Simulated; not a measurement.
Stepwise reaction of `C[O][Ge]([F])([F])[O]C` with hydrogen fluoride, as a gas-phase model of exchange steps in deposition or etching. ΔE in kJ/mol.

Isolated molecules relaxed with PBE0-D4/def2-TZVP; ΔE leaves out vibrations. CCSD(T)/CBS adds triple-zeta CCSD(T) − MP2 to the extrapolated MP2 energy (def2 sets, frozen cores). This one scheme is used for every species. Functionals use def2-TZVPP. B3LYP here is the variant with VWN-RPA as its local correlation; programs differ in this. For Ge outer-core shells are correlated without core-valence functions, which leaves a few kJ/mol of doubt a bond. Scalar relativity is left out up to krypton. Each species was taken in one conformer, which may not be the lowest.

```tsv
step	reaction	PBE-D4	B3LYP-D4	ωB97M-V	CCSD(T)/CBS
2	`C[O][Ge]([F])([F])[F]` + H–F → `[F][Ge]([F])([F])[F]` + CH₃OH	-13.0	-11.4	-13.7	-5.3
```

(1) Give the row of step 1, `C[O][Ge]([F])([F])[O]C` + H–F → `C[O][Ge]([F])([F])[F]` + CH₃OH. (Best estimate.)

(2) By hand: ΔE of the 2 steps together at CCSD(T)/CBS.

## Answers

(1) The program gave:
| step | reaction | PBE-D4 | B3LYP-D4 | ωB97M-V | CCSD(T)/CBS |
| --- | --- | --- | --- | --- | --- |
| 1 | `C[O][Ge]([F])([F])[O]C` + H–F → `C[O][Ge]([F])([F])[F]` + CH₃OH | -21.2 | -20.4 | -22.1 | -13.9 |

(2) (-13.9) + (-5.3) = -19.2 kJ/mol, or -9.6 kJ/mol a step.

In ΔE each step is higher than the one before. All are downhill at CCSD(T)/CBS. PBE-D4 differs from CCSD(T)/CBS by -7.7 to -7.3 kJ/mol a step. Isolated molecules leave out the surface, adducts and barriers. Largest T1 diagnostic: 0.012.

Wall times of runs on species here (2 to 13 atoms): PBE0-D4/def2-TZVPP single point (5 runs), 0.15 to 24 s each on 2 to 4 threads, plus one NVIDIA H100 GPU for one of the runs; PBE0-D4/def2-TZVP vibrational analysis (4 runs), 1.2 s to 2 min each on 2 to 4 threads, plus one NVIDIA H100 GPU for one of the runs. They ran on AMD EPYC 7R13 or Intel Xeon 6975P-C (where recorded). Some hosts and some GPUs were shared, and the program was a development build.
